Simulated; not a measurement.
Lu(NCS)3 in a box, plane waves

DFT PBE, spin-orbit coupling, plane waves, PAW, molecule in a box. The geometry was relaxed with Gaussian bases (B3LYP; Lu lcecp-1-SVP with ECP60, N def2-SVP, C def2-SVP, S def2-SVP).

```yaml
crystal:
  lattice:
    - [16.39, 0.0, 0.0]
    - [0.0, 17.53, 0.0]
    - [0.0, 0.0, 9.0]
  atoms:
    - { symbol: Lu, position: [0.42484076, 0.50006902, 0.5] }
    - { symbol: "N", position: [0.55520683, 0.50006845, 0.5] }
    - { symbol: C, position: [0.62889445, 0.50006788, 0.5] }
    - { symbol: S, position: [0.72540268, 0.50006731, 0.5] }
    - { symbol: "N", position: [0.35965833, 0.60562807, 0.5] }
    - { symbol: C, position: [0.32281513, 0.66529321, 0.5] }
    - { symbol: S, position: [0.27456132, 0.74343754, 0.5] }
    - { symbol: "N", position: [0.3596565, 0.39451112, 0.5] }
    - { symbol: C, position: [0.32281269, 0.33484598, 0.5] }
    - { symbol: S, position: [0.27455766, 0.2567028, 0.5] }
basis:
  ecutwfc: 420
  ecutrho_ratio: 4
kpoints:
  mp_grid: { grid: [1, 1, 1] }
hamiltonian:
  xc: pbe
scf:
  occupations: { method: gaussian, width: 0.01 }
output:
  forces: true
  eigenvalues: true
  populations: true
  hubbard: { sites: [{ species: Lu, l: f }] }
  write_density: true
  write_potential: true
  elf: true
  volumetric_format: npy
magnetization:
  noncollinear: true
  spin_orbit: true
```

Command:
```sh
dft run input.yaml --threads 4 --pin off --max-ram 8192MiB --backend cpu --events-out ev --progress --plain --runs-dir out
```
It took 32 s on 4 threads of Intel(R) Xeon(R) 6975P-C (Granite Rapids) (shared host), peak memory 4.1 GiB.

(1) How does the SCF go?

(2) Which levels lie next to the highest filled one (eV, counted from it)?

(3) How is the f shell of Lu1 filled?

(4) What forces are left at this geometry, relaxed with Gaussian bases (eV/Å)?

The forces come from the other functional as well as from the basis.

An lcecp potential fixes the number of 4f electrons, so in runs with it no electron can move into or out of that shell.

Answers

(1) 
```
SCF iter   1: F=—  HF=-19370.749451 eV  |F-HF|=—  |Δ(HF+E_count)|=         —  Δρ=3.04e-2
preconditioner: auto → Resta (q_TF=auto, 1.495 Å⁻¹)  ε∞=1.4  [insulator: Δε(μ)=4.471 eV  Ē_g=8.412 eV  σ=0.010 eV  W_gap=1.00  n_s
spin=Noncollinear: Resta preconditioning applied to the charge; magnetization (m_x, m_y, m_z) channels mix plain (no charge-respon
SCF iter   2: F=—  HF=-19362.879976 eV  |F-HF|=—  |Δ(HF+E_count)|=    7.87e0  Δρ=1.33e-2
SCF iter   3: F=—  HF=-19361.570508 eV  |F-HF|=—  |Δ(HF+E_count)|=    1.31e0  Δρ=7.73e-3
...
SCF iter   8: F=—  HF=-19361.244274 eV  |F-HF|=—  |Δ(HF+E_count)|=   5.10e-4  Δρ=6.96e-5
SCF iter   9: F=—  HF=-19361.244198 eV  |F-HF|=—  |Δ(HF+E_count)|=   7.60e-5  Δρ=2.33e-5
SCF iter  10: F=—  HF=-19361.244244 eV  |F-HF|=—  |Δ(HF+E_count)|=   4.68e-5  Δρ=1.23e-5
SCF iter  11: F=—  HF=-19361.244243 eV  |F-HF|=—  |Δ(HF+E_count)|=   1.24e-6  Δρ=5.95e-6
SCF iter  12: F=-19361.244243 eV  HF=-19361.244243 eV  |F-HF|=3.87e-8  |Δ(HF+E_count)|=   1.08e-7  Δρ=1.50e-6
```

(2) Filled: -0.26, -0.26, -0.24, -0.24, -0.20, -0.20, -0.13, -0.13, 0.00, 0.00. Empty: 2.40, 2.40, 3.45, 3.45, 3.53, 3.53, 3.98, 3.98.

(3) Natural occupations, full = 1; spinor: 1.00, 1.00, 1.00, 1.00, 1.00, 1.00, 1.00, 1.00, 1.00, 1.00, 1.00, 1.00, 1.00, 1.00; in all 13.99 e. Spin moment (0.00, 0.00, 0.00) μB, orbital moment (0.00, 0.00, 0.00) μB.

(4) 
```
Lu  -0.01  0.00  0.00
N   -0.66  0.00  0.00
C    0.24  0.00  0.00
S   -0.09  0.00  0.00
N    0.34 -0.59  0.00
C   -0.13  0.22  0.00
S    0.05 -0.08  0.00
N    0.34  0.59  0.00
C   -0.13 -0.22  0.00
S    0.05  0.08  0.00
```
